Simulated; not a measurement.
Basis sets compared for InMe2(OiPr) (C₅H₁₃InO). Total charge 0; singlet. Geometry PBE-D4/def2-SVP. The program on 4 threads of Arm Neoverse V2 on a shared host; times are rough, and most runs start from earlier orbitals.

```tsv
atom	x (Å)	y (Å)	z (Å)
In1	-0.138	0.826	-1.449
C2	-1.576	2.324	-2.062
H3	-2.429	2.287	-1.359
H4	-1.929	2.132	-3.093
H5	-1.112	3.329	-2.027
C6	1.707	-0.104	-2.129
H7	2.007	0.277	-3.123
H8	1.556	-1.200	-2.182
H9	2.509	0.106	-1.394
O10	-0.789	0.053	0.336
C11	-0.038	-0.871	1.098
C12	-1.013	-1.753	1.884
C13	0.936	-0.136	2.027
H14	0.572	-1.546	0.438
H15	-1.630	-1.122	2.559
H16	-0.482	-2.511	2.496
H17	-1.700	-2.278	1.191
H18	1.659	0.468	1.438
H19	0.376	0.557	2.688
H20	1.516	-0.837	2.662
```

In the def2 sets In takes a core potential; there is no spin–orbit coupling.

Binding counts from free atoms (In doublet, C triplet, H doublet, O triplet) in the same basis, without a counterpoise term.

```
                          level  functions  energy (Eh)  HOMO (eV)  LUMO (eV)  binding per atom (eV)  wall time
                PBE-D4/def2-SVP        175    -463.1591      -5.29      -1.46                   3.94        2 s
               PBE-D4/def2-TZVP        314    -463.4795      -5.46      -1.57                   3.92      3.5 s
BLYP-D4/def2-TZVP (with forces)        314    -463.6819      -5.37      -1.54                   3.83      4.6 s
               PBE0-D4/def2-SVP        175    -463.1977      -6.73      -0.77                   3.89      2.8 s
              PBE0-D4/def2-TZVP        314    -463.5098      -6.86      -0.87                   3.86      6.5 s
```

(1) Estimate the rows for PBE-D4/def2-TZVPD, BLYP-D4/def2-TZVPD, PBE0-D4/def2-TZVPD.

Results:

(1) 
```json
{"level": "PBE-D4/def2-TZVPD", "functions": "398", "energy (Eh)": "-463.4813", "HOMO (eV)": "-5.49", "LUMO (eV)": "-1.59", "binding per atom (eV)": "3.92", "wall time": "6.5 s"}
{"level": "BLYP-D4/def2-TZVPD", "functions": "398", "energy (Eh)": "-463.6838", "HOMO (eV)": "-5.40", "LUMO (eV)": "-1.56", "binding per atom (eV)": "3.83", "wall time": "7 s"}
{"level": "PBE0-D4/def2-TZVPD", "functions": "398", "energy (Eh)": "-463.5112", "HOMO (eV)": "-6.89", "LUMO (eV)": "-0.89", "binding per atom (eV)": "3.86", "wall time": "10 s"}
```
